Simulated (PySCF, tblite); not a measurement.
Parent: `[CH2:1]=[CH:2][C:3]#[C:4][SiH2:5][CH3:6]`, C5H8Si.

Structures optimised with GFN2-xTB, isolated species. One conformer each, not checked by frequencies here.

| coordinate of the parent | value |
| --- | --- |
| C1=C2 | 1.329 Å |
| C2–C3 | 1.410 Å |
| C3≡C4 | 1.210 Å |
| C4–Si5 | 1.847 Å |
| Si5–C6 | 1.899 Å |
| C1–C2–C3 | 123.4° |
| C2–C3–C4 | 179.5° |
| C3–C4–Si5 | 179.8° |
| C4–Si5–C6 | 108.3° |

Question: How does the shared frame change in `[CH2:1]=[C:2]([C:3]#[C:4][SiH2:5][CH3:6])[C:7]([CH3:8])=[O:9]` with C1–C2–C7–C8 180°, C7H10OSi? Atoms pair as C1 = C1, C2 = C2, C3 = C3, C4 = C4, Si5 = Si5, C6 = C6 (parent first).

Answer: 
| parent | relative | value in the relative | change |
| --- | --- | --- | --- |
| C1=C2 | C1=C2 | 1.339 Å | +0.010 |
| C2–C3 | C2–C3 | 1.414 Å | +0.004 |
| C3≡C4 | C3≡C4 | 1.210 Å | 0.000 |
| C4–Si5 | C4–Si5 | 1.850 Å | +0.003 |
| Si5–C6 | Si5–C6 | 1.896 Å | -0.003 |
| C1–C2–C3 | C1–C2–C3 | 122.2° | -1.2 |
| C2–C3–C4 | C2–C3–C4 | 179.9° | +0.4 |
| C3–C4–Si5 | C3–C4–Si5 | 179.9° | +0.1 |
| C4–Si5–C6 | C4–Si5–C6 | 108.3° | 0.0 |

Of the parent's bonds, C1–C2 changes most (+0.010 Å). Bonds of the relative outside the shared frame: C2–C7 1.498, C7–C8 1.504, C7=O9 1.208 Å. Point group C1 → Cs.

Question: How does the shared frame change in `[CH2:1]=[C:2]([C:3]#[C:4][SiH2:5][CH3:6])[CH2:7][OH:8]` with C1–C2–C7–O8 128°, C2–C7–O8–H 50°, C6H10OSi? Atoms pair as C1 = C1, C2 = C2, C3 = C3, C4 = C4, Si5 = Si5, C6 = C6 (parent first).

Answer: 
```json
{"parent": "C1=C2", "relative": "C1=C2", "value in the relative": "1.331 Å", "change": "+0.002"}
{"parent": "C2–C3", "relative": "C2–C3", "value in the relative": "1.416 Å", "change": "+0.006"}
{"parent": "C3≡C4", "relative": "C3≡C4", "value in the relative": "1.210 Å", "change": "0.000"}
{"parent": "C4–Si5", "relative": "C4–Si5", "value in the relative": "1.849 Å", "change": "+0.002"}
{"parent": "Si5–C6", "relative": "Si5–C6", "value in the relative": "1.896 Å", "change": "-0.003"}
{"parent": "C1–C2–C3", "relative": "C1–C2–C3", "value in the relative": "122.2°", "change": "-1.2"}
{"parent": "C2–C3–C4", "relative": "C2–C3–C4", "value in the relative": "175.5°", "change": "-4.0"}
{"parent": "C3–C4–Si5", "relative": "C3–C4–Si5", "value in the relative": "178.0°", "change": "-1.8"}
{"parent": "C4–Si5–C6", "relative": "C4–Si5–C6", "value in the relative": "108.3°", "change": "0.0"}
```

Of the parent's bonds, C2–C3 changes most (+0.006 Å). Bonds of the relative outside the shared frame: C2–C7 1.513, C7–O8 1.408 Å. Point group C1 → C1.

Question: How does the shared frame change in `[CH2:1]=[C:2]([C:3]#[C:4][SiH2:5][CH3:6])[C:7](=[O:8])[OH:9]` with C1–C2–C7–O8 0°, C2–C7–O9–H 180°, C6H8O2Si? Atoms pair as C1 = C1, C2 = C2, C3 = C3, C4 = C4, Si5 = Si5, C6 = C6 (parent first).

Answer: 
| parent | relative | value in the relative | change |
| --- | --- | --- | --- |
| C1=C2 | C1=C2 | 1.337 Å | +0.008 |
| C2–C3 | C2–C3 | 1.414 Å | +0.004 |
| C3≡C4 | C3≡C4 | 1.209 Å | -0.001 |
| C4–Si5 | C4–Si5 | 1.850 Å | +0.003 |
| Si5–C6 | Si5–C6 | 1.897 Å | -0.002 |
| C1–C2–C3 | C1–C2–C3 | 123.6° | +0.2 |
| C2–C3–C4 | C2–C3–C4 | 179.5° | 0.0 |
| C3–C4–Si5 | C3–C4–Si5 | 179.2° | -0.6 |
| C4–Si5–C6 | C4–Si5–C6 | 108.0° | -0.3 |

Of the parent's bonds, C1–C2 changes most (+0.008 Å). Bonds of the relative outside the shared frame: C2–C7 1.491, C7=O8 1.204, C7–O9 1.338 Å. Point group C1 → Cs.

Question: How does the shared frame change in `[CH2:1]=[C:2]([C:3]#[C:4][SiH2:5][CH3:6])[S@@:7]([CH3:8])=[O:9]` with C1–C2–S7–C8 -113°, C6H10OSSi? Atoms pair as C1 = C1, C2 = C2, C3 = C3, C4 = C4, Si5 = Si5, C6 = C6 (parent first).

Answer: 
```tsv
parent	relative	value in the relative	change
C1=C2	C1=C2	1.325 Å	-0.004
C2–C3	C2–C3	1.399 Å	-0.011
C3≡C4	C3≡C4	1.212 Å	+0.002
C4–Si5	C4–Si5	1.849 Å	+0.002
Si5–C6	Si5–C6	1.896 Å	-0.003
C1–C2–C3	C1–C2–C3	128.1°	+4.7
C2–C3–C4	C2–C3–C4	176.1°	-3.4
C3–C4–Si5	C3–C4–Si5	178.2°	-1.6
C4–Si5–C6	C4–Si5–C6	107.9°	-0.4
```

Of the parent's bonds, C2–C3 changes most (-0.011 Å). Bonds of the relative outside the shared frame: C2–S7 1.852, S7–C8 1.851, S7=O9 1.462 Å. Point group C1 → C1.

These are computed values.
